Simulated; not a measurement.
`CO[Si](N)(O)[SiH3]` + `C[O][Zn][OH]` → `C[O][Zn][O][SiH3]` + `CO[SiH](N)O`  (cleavage of the Si–Si bond)

Calculated with an electronic-structure code (gas phase, PBE0-D4/def2-TZVP geometries, no zero-point term in ΔE). CCSD(T)/CBS is the MP2 limit (def2-TZVPP, def2-QZVPP) plus CCSD(T) − MP2 in def2-TZVPP, frozen cores. Functionals use def2-TZVPP. B3LYP here is the variant with VWN-RPA as its local correlation; programs differ in this. Scalar relativity is left out up to krypton. One conformer a species, not always the lowest.

| level | ΔE (kJ/mol) | difference from CCSD(T)/CBS |
| --- | --- | --- |
| PBE-D4 | -80.4 | 34.1 |
| PBE0-D4 | -94.6 | 19.9 |
| B3LYP-D4 | -108.7 | 5.8 |
| ωB97M-V | -115.3 | -0.8 |
| B2PLYP | -120.4 | -5.9 |
| r2SCAN | -106.5 | 8.0 |
| PBE0 | -99.0 | 15.5 |
| B3LYP | -116.0 | -1.5 |
| HF/def2-TZVPP | -154.5 | -40.0 |
| MP2/def2-TZVPP | -122.9 | -8.4 |
| SCS-MP2/def2-TZVPP | -129.3 | -14.8 |
| CCSD(T)/def2-TZVPP | -116.5 | -2.0 |
| HF/def2-QZVPP | -156.7 | -42.2 |
| SCS-MP2/def2-QZVPP | -128.9 | -14.4 |
| MP2/CBS(def2) | -121.0 | -6.5 |
| CCSD/CBS(def2) | -120.1 | -5.6 |
| CCSD(T)/CBS | -114.5 | 0 |

Largest T1 diagnostic among the species: 0.017.

In def2-TZVPP, CCSD(T) changes the Hartree–Fock value by +38.0 kJ/mol (the triples alone add +5.6 kJ/mol) and MP2 by +31.6 kJ/mol. From PBE to PBE0 (25 % exact exchange), in def2-TZVPP and without D4, ΔE moves by −14.0 kJ/mol.

Wall-clock times of runs on species here (8 to 15 atoms): PBE0-D4/def2-TZVPP single point (4 runs), 2.1 to 8 s each on 2 to 4 threads, plus one NVIDIA H100 GPU for 2 of the runs; CCSD(T)/def2-TZVPP single point (2 runs), 18 s to 4.1 min each on 2 to 4 threads, plus one NVIDIA H100 GPU for one of the runs. They ran on AMD EPYC 7R13 or Arm Neoverse V1. The hosts and some GPUs were shared, and the program was a development build.
